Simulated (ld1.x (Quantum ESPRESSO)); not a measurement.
## protactinium (Pa), TM: configuration errors across variants

* Element: Pa
* Generator: ld1.x (Quantum ESPRESSO) 7.5
* Type: norm-conserving Troullier–Martins (Kleinman–Bylander form)
* Functional: Wu–Cohen
* Relativity: scalar-relativistic
* Frozen core: [Xe] 4f14 5d10 6s2
* Valence charge: 11
* Reference configuration: 5f2 6p6 6d1 7s2 7p0
* Partial waves: 7s (bound): rc 2.75 bohr; 6d (bound): rc 2.65 bohr; 5f (bound): rc 1.90 bohr; 6p (bound): rc 2.45 bohr
* Local potential: the p channel
* Core correction: a·sin(br)/r model core, default radius (core density twice the valence density)

All-electron excitation energies from the reference (eV): (1) 5f2 6p6 6d1 7s1 7p0 6.626; (2) 5f2 6p6 6d1 7s0 7p0 18.391; (3) 5f2 6p6 6d0 7s0 7p0 36.240; (4) 5f2 6p6 6d1.5 7s1.5 7p0 0.924; (5) 5f2 6p6 6d2 7s0 7p0 8.001.

Tests that are not counted but printed errors over 1 eV. “base”: 5f2 6p6 6d0 7s2 7p1 (solver errors, printed error -1.9 eV); 5f2 6p6 6d1 7s1 7p1 (solver errors, printed error -1.7 eV). “wave 5f (bound): rc 1.90 bohr becomes 5f (bound): rc 1.28 bohr”: 5f2 6p6 6d0 7s2 7p1 (solver errors, printed error -1.9 eV); 5f2 6p6 6d1 7s1 7p1 (solver errors, printed error -1.7 eV). “wave 5f (bound): rc 1.90 bohr becomes 5f (bound): rc 1.54 bohr”: 5f2 6p6 6d0 7s2 7p1 (solver errors, printed error -1.9 eV); 5f2 6p6 6d1 7s1 7p1 (solver errors, printed error -1.7 eV). “wave 5f (bound): rc 1.90 bohr becomes 5f (bound): rc 2.20 bohr”: 5f2 6p6 6d0 7s2 7p1 (solver errors, printed error -1.9 eV); 5f2 6p6 6d1 7s1 7p1 (solver errors, printed error -1.7 eV). “wave 5f (bound): rc 1.90 bohr becomes 5f (bound): rc 2.34 bohr”: 5f2 6p6 6d0 7s2 7p1 (solver errors, printed error -1.9 eV); 5f2 6p6 6d1 7s1 7p1 (solver errors, printed error -1.7 eV).

A true bound ghost makes a file unfit for plane-wave use even where its test errors are small: the radial tests pick states by their node count and pass the ghost by. Where a test does run into it, the solver fails or the error is huge.

Errors AE − PS in meV (a dash: test not solved or not reliable):

```csv
change,(1),(2),(3),(4),(5),bound ghosts
base,-22,-20,-29,-5.8,-22,s
wave 5f (bound): rc 1.90 bohr becomes 5f (bound): rc 1.28 bohr,-22,-19,-29,-5.8,-22,s
wave 5f (bound): rc 1.90 bohr becomes 5f (bound): rc 1.54 bohr,-22,-19,-29,-5.8,-22,s
wave 5f (bound): rc 1.90 bohr becomes 5f (bound): rc 2.20 bohr,-22,-20,-28,-5.9,-22,s
wave 5f (bound): rc 1.90 bohr becomes 5f (bound): rc 2.34 bohr,-22,-20,-27,-5.8,-22,s
wave 5f (bound): rc 1.90 bohr becomes 5f (bound): rc 2.58 bohr,-23,-19,-26,-5.9,-22,s
wave 5f (bound): rc 1.90 bohr becomes 5f (bound): rc 2.82 bohr,-23,-19,-24,-6.0,-22,s
```

(1) Give the same row for: wave 5f (bound): rc 1.90 bohr becomes 5f (bound): rc 1.70 bohr.

Answers

(1) -22, -19, -29, -5.8, -22; bound ghosts: s. Not counted: 5f2 6p6 6d0 7s2 7p1 (solver errors, printed error -1.9 eV); 5f2 6p6 6d1 7s1 7p1 (solver errors, printed error -1.7 eV).

Run times: 8 timed runs behind this needed 2.2 s of wall time each, on one thread (processor not recorded).
